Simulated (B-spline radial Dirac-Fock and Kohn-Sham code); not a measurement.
## EELS cross sections of the Sb M2 edge

System: the free antimony atom in the configuration 1s2 2s2 2p6 3s2 3p6 3d10 4s2 4p6 4d10 5s2 5p3. Level of theory: the first Born approximation with generalised oscillator strengths from a Dirac-Hartree-Slater potential (longitudinal and transverse terms; continuum final states only, so no white lines or fine structure); a B-spline atomic structure program. The edge is taken at 812.7 eV (tabulated value).

Edge shape dσ/dE in barn per eV:

| E − edge (eV) | 100 kV, 50 mrad | 200 kV, 10 mrad | 200 kV, 100 mrad |
| --- | --- | --- | --- |
| 1 | 3.37 | 1.48 | 2.69 |
| 3 | 4.06 | 1.84 | 3.22 |
| 6 | 4.57 | 2.09 | 3.61 |
| 10 | 4.88 | 2.16 | 3.88 |
| 15 | 5.48 | 2.19 | 4.47 |
| 20 | 6.35 | 2.24 | 5.32 |
| 30 | 7.13 | 2.27 | 6.11 |
| 40 | 7.02 | 2.24 | 6.05 |
| 50 | 6.67 | 2.19 | 5.75 |
| 65 | 6.22 | 2.09 | 5.37 |
| 80 | 5.89 | 1.99 | 5.11 |
| 100 | 5.52 | 1.87 | 4.83 |
| 125 | 5.13 | 1.75 | 4.53 |
| 150 | 4.78 | 1.62 | 4.27 |
| 200 | 4.16 | 1.41 | 3.81 |
| 250 | 3.64 | 1.22 | 3.42 |
| 300 | 3.19 | 1.07 | 3.07 |

For the first setting the maximum lies 30 eV above the edge. The intensity 300 eV above the edge is 45 % of the maximum.

Values without a named source are computed, but for edge energies of neutral atoms, which are taken from tables.
